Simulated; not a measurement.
Values are calculated unless marked as measured or tabulated.
All-electron atom: Ne II in 1s1 2s2 2p5 3s1 (not the ground configuration).

Code: a radial shooting solver on a logarithmic mesh with Libxc functionals. Model: Dirac Kohn-Sham, LDA (Slater exchange, Perdew-Wang correlation), spin-unpolarised, spherical densities, finite nucleus; open shells fill j = l - 1/2 first; Fermi nuclear charge, rms radius 3.0055 fm.

Energy parts (eV):
total: -2583.494
kinetic: 2577.922
electron-nucleus: -6224.711
Hartree: 1303.654
exchange-correlation: -240.359

Orbitals (lengths in bohr, moments of r in powers of bohr):
\begin{tabular}{lrrrr}
orbital & occ. & eigenvalue (eV) & <1/r> & <r^4> \\ \hline
1s1/2 & 1 & -943.8936 & 9.820 & 0.002617 \\
2s1/2 & 2 & -72.9542 & 1.844 & 1.096 \\
2p1/2 & 2 & -51.2471 & 1.787 & 1.179 \\
2p3/2 & 3 & -51.0635 & 1.781 & 1.189 \\
3s1/2 & 1 & -10.7081 & 0.4492 & 171.2 \\
\end{tabular}

The highest occupied level is 3s1/2 at -10.708 eV. The density falls to 0.001 e/bohr^3 at r = 3.95 bohr. The electron density at the nucleus is 364.4 e/bohr^3. Summed over all electrons, <r^2> = 15.43 bohr^2, which gives a Langevin (diamagnetic) susceptibility term of -12.2 x 10^-6 cm^3/mol.

The run behind this took 0.04 s of wall time on one thread (processor not recorded).
